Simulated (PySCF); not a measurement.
singlet silylene (H2Si), singlet, geometry from GFN2-xTB.

Here is a job for PySCF.
```python
from pyscf import gto, scf, mp

mol = gto.Mole()
mol.atom = '''
    Si   -0.006668   -0.002780    0.122759
    H     0.047787    1.131724   -0.834069
    H     0.045568   -1.092808   -0.884561
'''
mol.basis = '6-31g*'
mol.charge = 0
mol.spin = 0
mol.verbose = 4
mol.build()

mf = scf.RHF(mol)
mf.kernel()

pt = mp.MP2(mf, frozen=5)
pt.kernel()
print('E(MP2) = %.10f' % pt.e_tot)
```

Task: What does this run give for the number of basis functions, total energy, MP2 correlation energy, SCF-reference HOMO-LUMO gap, nuclear repulsion energy?

Result: 
```
Quantity                              Value
---------------------------  --------------
number of basis functions                22
total energy                 -290.064560 Ha
MP2 correlation energy           -0.0664 Eh
SCF-reference HOMO-LUMO gap         9.19 eV
nuclear repulsion energy         10.2148 Eh
```
